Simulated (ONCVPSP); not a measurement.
# PBEsol ONCV dataset for Sc (Z = 21), non-relativistic all-electron reference.

Input for ONCVPSP 4.0.1:

```
# ATOM AND REFERENCE CONFIGURATION
# atsym  z   nc   nv     iexc    psfile
  Sc 21.00    5    2  -116133      upf
#
#   n    l    f
    1    0    2.00
    2    0    2.00
    2    1    6.00
    3    0    2.00
    3    1    6.00
    3    2    1.00
    4    0    2.00
#
# PSEUDOPOTENTIAL AND OPTIMIZATION
# lmax
    3
#
#   l,   rc,      ep,       ncon, nbas, qcut
    0    2.70    0.00    4    7    2.80
    1    2.35    0.31    4    7    3.00
    2    1.80    0.00    5   10    6.90
    3    2.75    0.24    4    7    4.40
#
# LOCAL POTENTIAL
# lloc, lpopt,  rc(5),   dvloc0
    4    5    1.15    1.00
#
# VANDERBILT-KLEINMAN-BYLANDER PROJECTORs
# l, nproj, debl
    0    3    1.20
    1    2    1.30
    2    2    2.80
    3    1    1.60
#
# MODEL CORE CHARGE
# icmod, fcfact, rcfact
    3    5.00    1.75
#
# LOG DERIVATIVE ANALYSIS
# epsh1, epsh2, depsh
   -2.00    5.00    0.02
#
# OUTPUT GRID
# rlmax, drl
    6.00    0.01
#
# TEST CONFIGURATIONS
# ncnf
    4
# nvcnf
#   n    l    f
    2
    3    2    1.00
    4    0    1.00
#
    2
    3    2    1.00
    4    0    0.00
#
    2
    3    2    1.00
    4    0    1.50
#
    3
    3    2    0.00
    4    0    2.00
    4    1    1.00
#
```

Command:

```bash
oncvpspnr.x < Sc.dat > Sc.out
```

Output (shortened: citation, most of the input echo, consistency checks and plot data are left out):

```
ONCVPSP  (Optimized Norm-Conservinng Vanderbilt PSeudopotential)
scalar-relativistic version 4.0.1

#   n    l    f        energy (Ha)
    1    0    2.00    -1.6041782E+02
    2    0    2.00    -1.7231832E+01
    2    1    6.00    -1.4237330E+01
    3    0    2.00    -1.9941939E+00
    3    1    6.00    -1.2322525E+00
    3    2    1.00    -1.2429297E-01
    4    0    2.00    -1.5273813E-01

Reference configufation results
  iterations    24
  all-electron total energy (Ha)   -7.59483758D+02

Begin loop to  construct optimized pseudo wave functions
and semi-local pseudopoentials for all angular momenta

   Wellstate for l =  0  n =  6
     eigenvalue =   1.0473
     asymptotic potential =   1.5473
     half-point radius =  6.2051

   Wellstate for l =  0  n =  6
     eigenvalue =   2.2473
     asymptotic potential =   2.7473
     half-point radius =  4.3103

Calculating optimized projector #   1

 for l=   0

    Fraction of norm inside rc  0.232225
    Optimizing pswf for qcut=   2.80 a_B^-1,  ecut=   3.92 Ha
    Residual kinetic energy error=  2.24D-05 Ha

    Energy error per electron        Cutoff
         Ha          eV             Ha
         0.01000     0.27211        1.29
         0.00100     0.02721        2.31
         0.00010     0.00272        3.14
         0.00001     0.00027       12.60

Calculating optimized projector #   2

 for l=   0

    Fraction of norm inside rc  0.154123
    Optimizing pswf for qcut=   2.80 a_B^-1,  ecut=   3.92 Ha
    Residual kinetic energy error=  3.45D-03 Ha

    Energy error per electron        Cutoff
         Ha          eV             Ha
         0.01000     0.27211        2.80
         0.00100     0.02721       16.45
         0.00010     0.00272       23.07
         0.00001     0.00027       28.01

Calculating optimized projector #   3

 for l=   0

    Fraction of norm inside rc  0.190578
    Optimizing pswf for qcut=   2.80 a_B^-1,  ecut=   3.92 Ha
    Residual kinetic energy error=  5.78D-02 Ha

    Energy error per electron        Cutoff
         Ha          eV             Ha
         0.01000     0.27211        4.99
         0.00100     0.02721       20.19
         0.00010     0.00272       32.32
         0.00001     0.00027       41.63

   Wellstate for l =  1  n =  5
     eigenvalue =   0.3100
     asymptotic potential =   0.8100
     half-point radius =  8.5099

   Wellstate for l =  1  n =  6
     eigenvalue =   1.6100
     asymptotic potential =   2.1100
     half-point radius =  5.2963

Calculating optimized projector #   1

 for l=   1

    Fraction of norm inside rc  0.090409
    Optimizing pswf for qcut=   3.00 a_B^-1,  ecut=   4.50 Ha
    Residual kinetic energy error=  3.77D-03 Ha

    Energy error per electron        Cutoff
         Ha          eV             Ha
         0.01000     0.27211        1.04
         0.00100     0.02721       19.15
         0.00010     0.00272       26.16
         0.00001     0.00027       36.70

Calculating optimized projector #   2

 for l=   1

    Fraction of norm inside rc  0.160477
    Optimizing pswf for qcut=   3.00 a_B^-1,  ecut=   4.50 Ha
    Residual kinetic energy error=  7.26D-02 Ha

    Energy error per electron        Cutoff
         Ha          eV             Ha
         0.01000     0.27211        8.75
         0.00100     0.02721       31.42
         0.00010     0.00272       37.80
         0.00001     0.00027       50.76

   Wellstate for l =  2  n =  5
     eigenvalue =   2.6757
     asymptotic potential =   3.1757
     half-point radius =  3.1842

Calculating optimized projector #   1

 for l=   2

    Fraction of norm inside rc  0.593529
    Optimizing pswf for qcut=   6.90 a_B^-1,  ecut=  23.83 Ha
    Residual kinetic energy error=  8.21D-04 Ha

    Energy error per electron        Cutoff
         Ha          eV             Ha
         0.01000     0.27211       18.92
         0.00100     0.02721       23.57
         0.00010     0.00272       97.33
         0.00001     0.00027      117.95

Calculating optimized projector #   2

 for l=   2

    Fraction of norm inside rc  0.194168
    Optimizing pswf for qcut=   6.90 a_B^-1,  ecut=  23.83 Ha
    Residual kinetic energy error=  1.04D-02 Ha

    Energy error per electron        Cutoff
         Ha          eV             Ha
         0.01000     0.27211       23.94
         0.00100     0.02721       78.52
         0.00010     0.00272      137.83
         0.00001     0.00027      151.40

   Wellstate for l =  3  n =  4
     eigenvalue =   0.2400
     asymptotic potential =   0.7400
     half-point radius =  9.6846

Calculating optimized projector #   1

 for l=   3

    Fraction of norm inside rc  0.017147
    Optimizing pswf for qcut=   4.39 a_B^-1,  ecut=   9.65 Ha
    Residual kinetic energy error=  1.02D-06 Ha

    Energy error per electron        Cutoff
         Ha          eV             Ha
         0.01000     0.27211        0.90
         0.00100     0.02721        2.15
         0.00010     0.00272        5.05
         0.00001     0.00027        7.59

Construct Vanderbilt / Kleinmman-Bylander projectors

B matrix Hermiticity error, ll=   0
   1   2   -1.0881E-08
   1   3   -7.2205E-08
   2   3   -1.6342E-08

  Orthonormal projector coefficients  6.1075E+03  4.6921E+00  4.3731E-01

B matrix Hermiticity error, ll=   1
   1   2   -4.4100E-08

  Orthonormal projector coefficients -1.1508E+01  2.1450E+00

B matrix Hermiticity error, ll=   2
   1   2   -1.9179E-08

  Orthonormal projector coefficients -4.8353E+00 -1.7207E+00

Model core correction analysis
  based on d2Exc/dn_idn_j

d2excae - all-electron derivatives

   -2.211612D-02   -1.161190D-02
   -1.160724D-02   -2.970661D-02

d2excps - pseudofunction derivatives with no core correction

   -9.358264D-02   -1.643232D-02
   -1.644594D-02   -3.049080D-02

rms 2nd derivative error    3.589822E-02

rmatch, rhocmatch    2.1953    0.1420

Teter function model core charge with specified parameters

d2excps - pseudofunction derivatives with core correction

   -5.563223D-02   -9.616941D-03
   -9.617296D-03   -2.210942D-02

rms 2nd derivative error    1.724084E-02

Pseudoatom total energy   -1.666175

Diagnostic tests using Vanderbilt-Kleinman-Bylander pseudopotentials
  1 or more projectors used as specified by nproj input data

   l    rcore       rmatch      e in        delta e   norm test  slope test

   0   2.7065820   2.7887597  -0.1527381  -0.0000000   1.0000000   1.0000001
   0   2.7065820   2.7887597   1.0472619  -0.0000001   1.0000001   1.0000001
   0   2.7065820   2.7887597   2.2472619  -0.0000001   0.9999999   0.9999999

   1   2.3586724   2.4302869   0.3100000  -0.0000002   0.9999996   0.9999996
run_diag: lschvkbbe ERROR   2   2   1  60  1.61000001E+00  1.39900001E+00
   1   2.3586724   2.4302869   1.6100000  -0.2110000   0.2080173   0.3282669

   2   1.8020154   1.8567285  -0.1242930   0.0000000   1.0000000   1.0000000
   2   1.8020154   1.8567285   2.6757070   0.0000000   1.0000000   1.0000000

   3   2.7555934   2.8392592   0.2400000  -0.0000000   1.0000000   1.0000000

 Testing for bound ghosts
   n   l    E NL Schr. Eq   E Basis Diag.   E Cutoff

       0                       -0.999996     35.48  WARNING - GHOST(-)
   1   0       -0.152738       -0.148144     35.48

       1                       -1.872282     39.45  WARNING - GHOST(-)
       1                       -0.017368     39.45  WARNING - GHOST(-)

   3   2       -0.124293       -0.117071    170.56

 Testing for highly-localized positive-energy ghosts
       l    <radius>/rc     E Basis Diag.   E Cutoff

       0        0.257294        9.831951     35.48  WARNING - GHOST(+)

       0        0.415655     6091.373329     35.48  WARNING - GHOST(+)

       1        0.334967        0.490073     39.45  WARNING - GHOST(+)

Test configuration 0

   n   l     f        eae           eps        diff
   1   0  2.0000 -160.41782181
   2   0  2.0000  -17.23183216
   2   1  6.0000  -14.23733050
   3   0  2.0000   -1.99419390
   3   1  6.0000   -1.23225249
   3   2  1.0000   -0.12429297   -0.12429297    3.60D-09
   4   0  2.0000   -0.15273813   -0.15273813   -3.03D-09

    Total energies and differences
      AE_ref= -7.59483758D+02  AE_tst= -7.59483758D+02  dif=  0.00D+00
      PS_ref= -1.66617491D+00  PS_tst= -1.66617491D+00  dif=  4.44D-16
      PSP excitation error= -4.44D-16

Test configuration 1

   n   l     f        eae           eps        diff
   1   0  2.0000 -160.67898570
   2   0  2.0000  -17.48889716
   2   1  6.0000  -14.49476380
   3   0  2.0000   -2.25121621
   3   1  6.0000   -1.48910801
   3   2  1.0000   -0.37149094   -0.37467525   -3.18D-03
   4   0  1.0000   -0.35508889   -0.36439938   -9.31D-03

    Total energies and differences
      AE_ref= -7.59483758D+02  AE_tst= -7.59231691D+02  dif=  2.52D-01
      PS_ref= -1.66617491D+00  PS_tst= -1.41061069D+00  dif=  2.56D-01
      PSP excitation error= -3.50D-03

Test configuration 2

   n   l     f        eae           eps        diff
   1   0  2.0000 -160.99226162
   2   0  2.0000  -17.79655004
   2   1  6.0000  -14.80290866
   3   0  2.0000   -2.55622648
   3   1  6.0000   -1.79291654
   3   2  1.0000   -0.66027610   -0.67211970   -1.18D-02

    Total energies and differences
      AE_ref= -7.59483758D+02  AE_tst= -7.58769511D+02  dif=  7.14D-01
      PS_ref= -1.66617491D+00  PS_tst= -9.27581154D-01  dif=  7.39D-01
      PSP excitation error= -2.43D-02

Test configuration 3

   n   l     f        eae           eps        diff
   1   0  2.0000 -160.54122829
   2   0  2.0000  -17.35338892
   2   1  6.0000  -14.35905373
   3   0  2.0000   -2.11602502
   3   1  6.0000   -1.35408884
   3   2  1.0000   -0.24198933   -0.24280305   -8.14D-04
   4   0  1.5000   -0.25114020   -0.25406294   -2.92D-03

    Total energies and differences
      AE_ref= -7.59483758D+02  AE_tst= -7.59383082D+02  dif=  1.01D-01
      PS_ref= -1.66617491D+00  PS_tst= -1.56488444D+00  dif=  1.01D-01
      PSP excitation error= -6.15D-04

Test configuration 4

psatom: WARNING lschvkbb convergence error n,l,iter=   2   1   2
ea(ii),et,emin,emax -2.744671E-01 -3.019138E-01 -3.019138E-01 -3.019138E-01
run_config: WARNING for fully non-local PS atom, stg. 2
 WARNING no output for configuration 5
```

oncvpspnr.x prints “scalar-relativistic version” in its banner although the run is non-relativistic.

Note: ghosts flagged at negative energy: s at -27.2 eV, p at -50.9 eV (a further GHOST(-) flag falls on a real empty level of the atom); GHOST(+) flagged for p at 13.3 eV, s at 267.5 eV. A true bound ghost makes a file unfit for plane-wave use.

The run took about 4.1 s on one core of a shared server CPU.
